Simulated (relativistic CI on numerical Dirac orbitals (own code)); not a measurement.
Pa XLIII: sensitivity of the levels to the model

Base calculation: Dirac-Coulomb-Breit CI, separate exchange-only KLI orbitals for each configuration, model QED (radiative potential, 1s self-energy scaled to tabulated hydrogen-like ionisation energies), unscaled Slater integrals.

Configuration list (outside the closed core [Ar] 3d10): 4s²4p⁶4d¹⁰4f³, 4s²4p⁶4d⁹4f⁴, 4s²4p⁶4d¹⁰4f²5s, 4s²4p⁵4d¹⁰4f⁴, 4s²4p⁶4d¹⁰4f²5p, 4s²4p⁶4d¹⁰4f5s², 4s4p⁶4d¹⁰4f⁴, 4s²4p⁴4d¹⁰4f⁵, 4s²4p⁶4d¹⁰4f5s5p, 4s²4p⁶4d¹⁰4f²5d, 4s²4p⁶4d⁹4f³5s, 4s²4p⁶4d¹⁰4f5p², 4s²4p⁶4d¹⁰4f5s5d, 4s²4p⁶4d⁹4f²5s², 4s²4p⁶4d¹⁰4f²5f, 4s²4p⁶4d⁹4f³5p, 4s²4p⁶4d¹⁰4f5p5d, 4p⁶4d¹⁰4f⁵, 4s²4p⁶4d¹⁰4f²5g, 4s²4p⁶4d¹⁰4f²6s, 4s²4p⁶4d¹⁰4f5d², 4s²4p⁶4d¹⁰4f²6p, 4s²4p⁵4d¹⁰4f³5s, 4s²4p⁵4d¹⁰4f²5s², 4s²4p⁶4d¹⁰4f²6d, 4s²4p⁶4d¹⁰4f²6g, 4s²4p⁶4d¹⁰4f²7s, 4s4p⁶4d¹⁰4f²5s², 4p⁶4d¹⁰4f⁴5s. Levels of other configurations are missing.

Variants: (1) only the first configuration; (2) one mean potential for all configurations. Shifts of the energy above 4s²4p⁶4d¹⁰4f³ ⁴I°9/2, in cm⁻¹, for the lowest level and the first level of each name with at least 55 % of one term (blank where a level changes its place among those of its configuration and J or its character, or is not in the variant):

| Level | Base | Δ(1) | Δ(2) |
| --- | --- | --- | --- |
| 4s²4p⁶4d¹⁰4f³ ⁴I°9/2 | 0 | 0 | 0 |
| 4s²4p⁶4d¹⁰4f³ ⁴I°11/2 | 94274 | -352 | -155 |
| 4s²4p⁶4d¹⁰4f³ ⁴F°5/2 | 148165 | +2122 | -149 |
| 4s²4p⁶4d¹⁰4f³ ⁴G°7/2 | 175554 | +2601 | -158 |
| 4s²4p⁶4d¹⁰4f³ ⁴D°1/2 | 196568 | +2942 | -150 |
| 4s²4p⁶4d¹⁰4f³ ²D°5/2 | 281007 | +1977 | -309 |
| 4s²4p⁶4d¹⁰4f³ ⁴D°7/2 | 288687 | +4537 | -224 |
| 4s²4p⁶4d¹⁰4f³ ²P°1/2 | 297429 | +2411 | -305 |
| 4s²4p⁶4d¹⁰4f³ ²I°13/2 | 303793 | +1073 | -310 |
| 4s²4p⁶4d¹⁰4f³ ²L°17/2 | 310612 | +1562 | -312 |
| 4s²4p⁶4d¹⁰4f³ ²F°7/2 | 376938 | +5793 | -320 |
| 4s²4p⁶4d⁹4f⁴ ⁶G3/2 | 2375397 |  | -103 |

At this charge energies of transitions that change n are usually good to better than 1 %, and those within a shell (Δn = 0) to a few per cent.

Ionisation energy from the two ground configurations alone: base 1980.88 eV. The NIST ASD value (theoretical) is 1980 eV.

LS names give the leading component of a level, which can be under half, so a name can repeat, a term be missing and a line seem to break the LS rules.

Timing: 3 timed runs behind this took 0.11 to 19 s of wall time each, on one thread (processor not recorded).
